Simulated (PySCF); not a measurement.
Cu(CO)(N(SiH3)2), CH6CuNOSi2 (singlet state).
Bonds: Cu1–C2, Cu1–N4, C2–O3, N4–Si5, N4–Si6. Hydrogens: H7, H8, H9 on Si5; H10, H11, H12 on Si6.

The closed-shell ground state was solved at several levels (PySCF, density fitting, gas phase, non-relativistic). Geometry: PBE0-D3(BJ)/def2-SVP; no solvent, vibrations or thermal averaging.

```
                          level  basis functions  total energy (Eh)  HOMO (eV)  LUMO (eV)  gap (eV)  dipole (D)
              wB97X-D/def2-SVPD              193         -2390.7039      -8.46      -0.86      7.60        4.53
B3LYP/pcSseg-1 (pcSseg-2 on Cu)              202         -2391.3707      -6.49      -2.71      3.78        3.98
 PBE0/pcSseg-1 (pcSseg-2 on Cu)              202         -2390.5751      -6.69      -2.48      4.21        4.17
```

Q: What might PBE/pcSseg-1 (pcSseg-2 on Cu) (202 basis functions) give for the same quantities?

A: Total energy -2390.5441 Eh, HOMO -5.65 eV, LUMO -3.34 eV, gap 2.31 eV, dipole 3.31 D.

Q: Over all these levels, which gives the widest orbital gap and which the narrowest?

A: wB97X-D/def2-SVPD (range-separated hybrid) has the widest, 7.60 eV, and PBE/pcSseg-1 (pcSseg-2 on Cu) (GGA) the narrowest, 2.31 eV. Functional and basis both differ between the two, so the spread mixes both effects.

Q: In the pcSseg-1 (pcSseg-2 on Cu) basis, how does the gap go with the fixed share of exact exchange?

A: PBE (0 %) 2.31 eV; B3LYP (20 %) 3.78 eV; PBE0 (25 %) 4.21 eV. Each rise in the share widens the gap here.

Q: How far do the dipole and the HOMO energy spread over the levels?

A: The dipole runs from 3.31 to 4.53 D (mean 4.00 D) and the HOMO from -8.46 to -5.65 eV.

Note: wB97X-D ran without an empirical dispersion term, which enters the total energy and its gradient alone.

Wall time of the runs with 12 atoms in the input: B3LYP/pcSseg-1 Cu:pcSseg-2 NMR shielding, 30 s; PBE0/pcSseg-1 Cu:pcSseg-2 NMR shielding, 45 s; PBE/pcSseg-1 Cu:pcSseg-2 NMR shielding, 46 s; TDDFT wB97X-D/def2-SVPD, 2.5 min. They ran on one thread of Arm Neoverse V1. Each time covers all that its run computed. The hosts were shared, so the times are rough.
